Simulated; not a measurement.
**Strength of the C–Mg bond: C3H9MgN → C2H6MgN + CH3**

Species: C3H9MgN `[CH3][Mg][N](C)C`, singlet; C2H6MgN `C[N](C)[Mg]`, doublet; CH3 (methyl radical) `[CH3]`, doublet. 

Shapes, held fixed at every level: PBE0-D4/def2-TZVP. Programs: an electronic-structure code. Electronic energies: no zero-point or thermal term.

| level | kind | ΔE (kJ/mol) | less CCSD(T)/def2-TZVPP | core time (sum over the molecules) |
| --- | --- | --- | --- | --- |
| HF/def2-TZVPP | Hartree–Fock | +152.4 | -117.0 | – |
| SPW92/def2-TZVPP | LDA | +313.9 | +44.5 | 17 s |
| PBE-D4/def2-TZVPP | GGA | +265.7 | -3.7 | 32 s |
| r2SCAN-D4/def2-TZVPP | meta-GGA | +248.0 | -21.4 | 60 s |
| wB97X-V/def2-TZVPP | range-separated hybrid | +281.5 | +12.1 | 90 s |
| CCSD(T)/def2-SVP | coupled cluster or CI | +259.0 | -10.4 | 1.9 min |
| CCSD/def2-TZVPP | coupled cluster or CI | +261.3 | -8.1 | – |
| CCSD(T)/def2-TZVPP | coupled cluster or CI | +269.4 | 0.0 | 53 min |

The highest level, CCSD(T)/def2-TZVPP, gives ΔE = +269.4 kJ/mol; the levels span +152.4 to +313.9. The column of differences is taken from that level and isn't an error. Hartree–Fock misses the correlation of the pair that is broken and comes out low. No measured value is set beside it here. Open shells run unrestricted unless RO is named. Correlated rows may include outer-core shells of Mg, which these sets cover unevenly. Core time is wall time times threads, on shared x86 and Arm servers, and rough.

Cost: 20 timed runs behind this (inputs of 4 to 14 atoms) needed 0.25 s to 7.4 min of wall time each (median 3.7 s), on 2 to 4 threads of Arm Neoverse V1 (where recorded). Among them: PBE-D4/def2-TZVPP single point (3 runs), 0.45 to 4 s each; CCSD(T)/def2-TZVPP single point (3 runs), 1.1 s to 7.4 min each. The times give a sense of scale, and aren't a controlled comparison. Some hosts were shared with other jobs. The program was a development build.
